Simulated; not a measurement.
Reactions of `BCO[SiH3]`.

Isolated molecules relaxed with PBE0-D4/def2-TZVP; ΔE leaves out vibrations. CCSD(T)/CBS is the MP2 limit (def2-TZVPP, def2-QZVPP) plus CCSD(T) − MP2 in def2-TZVPP, frozen cores. This one scheme is used for every species. Elements past krypton have def2 core potentials. For In, Sc outer-core shells are correlated without core-valence functions, which leaves a few kJ/mol of doubt a bond. Scalar relativity is left out up to krypton. One conformer a species, not always the lowest. Close contacts that the SMILES don't draw, and that count in the energies: O···B 1.68 Å in `BCO`.

Problem. Order these by ΔE at CCSD(T)/CBS, lowest first. (Estimate.)
A. `BCO[SiH3]` + `F[SiH3]` → `B[SiH2]F` + `CO[SiH3]`
B. `BCO[SiH3]` + NH₃ → `NCO[SiH3]` + BH₃
C. `BCO[SiH3]` + `N[SiH3]` → `BCN[SiH3]` + `O[SiH3]`
D. `BCO[SiH3]` → `OCB[SiH3]`
E. `BCO[SiH3]` + `[CH3][Zn][CH2]S` → `B[CH2][Zn][CH3]` + `[SiH3]OCS`
F. `BCO[SiH3]` + `BNC` → `BN(B)C` + `CO[SiH3]`
G. `BCO[SiH3]` + `C[O][In]([F])[SH]` → `[F][In]([SH])[O][SiH3]` + `BCOC`
H. `BCO[SiH3]` + `[OH][Sc]([F])[Cl]` → `[F][Sc]([Cl])[O][SiH3]` + `BCO`

Solution. F (-98.3 kJ/mol), E (-66.1 kJ/mol), G (-39.0 kJ/mol), H (-25.9 kJ/mol), C (-16.7 kJ/mol), A (+25.0 kJ/mol), B (+48.1 kJ/mol), D (+102.5 kJ/mol).

Largest T1 diagnostic: 0.016, for `C[O][In]([F])[SH]`.

Wall-clock times of runs on species here: PBE0-D4/def2-TZVP vibrational analysis (20 runs), 3.5 s to 4.4 min each. They ran on 2 to 4 threads of various AMD EPYC, Arm Neoverse and Intel Xeon processors (where recorded), plus one NVIDIA H100 GPU for one of the runs. Some shared hosts and GPUs; development build.
